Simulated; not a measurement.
Results of a calculation; reference values are marked as such.
Po, 84 electrons, occupied as [Xe] 4f14 5d10 6p6 (not the ground configuration). Level of theory: Dirac Kohn-Sham, LDA (Slater exchange, Perdew-Wang correlation), spin-unpolarised, spherical densities, finite nucleus; Fermi nuclear charge, rms radius 5.5628 fm (a radial shooting solver on a logarithmic mesh with Libxc functionals).

Normalised radial functions P(r) = r R(r) (large component), r in bohr:

r	5d3/2	6p1/2
0.001286	0.0001	0.0060
0.002029	0.0002	0.0096
0.003227	0.0005	0.0159
0.005091	0.0015	0.0268
0.008033	0.0044	0.0449
0.01278	0.0134	0.0727
0.02016	0.0384	0.1040
0.03206	0.1019	0.1139
0.05058	0.2241	0.0520
0.08044	0.3644	-0.0946
0.1269	0.2973	-0.1527
0.2002	-0.1789	0.0754
0.3185	-0.5526	0.2150
0.5025	0.0403	-0.1786
0.7991	0.9476	-0.2993
1.261	0.9202	0.3260
2.005	0.3555	0.7322
3.164	0.0563	0.4899
4.992	0.0027	0.1431
7.939	0.0000	0.0142

5d3/2: eigenvalue -38.227 eV, 2 radial nodes at r = 0.174, 0.493 bohr, <r> = 1.15 bohr, 90 % of the charge inside 1.71 bohr. 6p1/2: eigenvalue -9.064 eV, 4 radial nodes at r = 0.0607, 0.179, 0.425, 1.03 bohr, <r> = 2.43 bohr, 90 % of the charge inside 3.62 bohr.

Time and hardware: the calculation behind this needed 0.21 s of wall time on one thread (processor not recorded).
